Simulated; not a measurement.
C₄H₈CuFS⁺, that is Cu(THT)F with one electron fewer. Charge 1, multiplicity 2. Geometry PBE-D4/def2-SVP, that of the neutral singlet; atoms count from 1.

Cartesian coordinates in Å:
```
Cu -0.746 1.578 2.029
S -1.316 0.900 0.070
C -1.089 -0.963 0.205
C 0.189 -1.308 -0.572
C 1.124 -0.094 -0.510
C 0.269 1.111 -0.887
H -1.996 -1.446 -0.204
H -1.013 -1.196 1.283
H 0.661 -2.222 -0.156
H -0.064 -1.525 -1.631
H 1.516 0.042 0.521
H 1.993 -0.202 -1.193
H 0.701 2.090 -0.608
H 0.010 1.120 -1.966
F -0.239 2.115 3.619
```

(1) Estimate the Mulliken populations from the PBE0/def2-TZVP orbitals of the program.

(2) Where does the spin sit?

(3) And the Mayer bond orders between bonded heavy atoms (over 0.3)?

Results:

(1) 
```
atom  charge (e)  spin (α − β)  d electrons
 Cu1        0.71          0.80         9.44
  S2        0.14          0.06            –
  C3       -0.22         -0.01            –
  C4       -0.24          0.00            –
  C5       -0.26          0.00            –
  C6       -0.22         -0.01            –
  H7        0.21          0.00            –
  H8        0.18          0.01            –
  H9        0.19          0.00            –
 H10        0.17          0.00            –
 H11        0.15          0.00            –
 H12        0.19          0.00            –
 H13        0.20          0.00            –
 H14        0.20          0.00            –
 F15       -0.40          0.13            –
```
Mulliken values and Mayer orders depend strongly on the basis.

(2) Summed by element: Cu 0.80, S 0.06, C -0.01, H 0.02, F 0.13, of 1 unpaired in all. Largest on single atoms: Cu1 0.80, F15 0.13, S2 0.06.

(3) Cu1–S2 0.93 (2.15 Å); Cu1–F15 0.89 (1.75 Å); S2–C3 0.86 (1.88 Å); S2–C6 0.88 (1.86 Å); C3–C4 1.00 (1.53 Å); C4–C5 0.96 (1.53 Å); C5–C6 0.97 (1.52 Å).
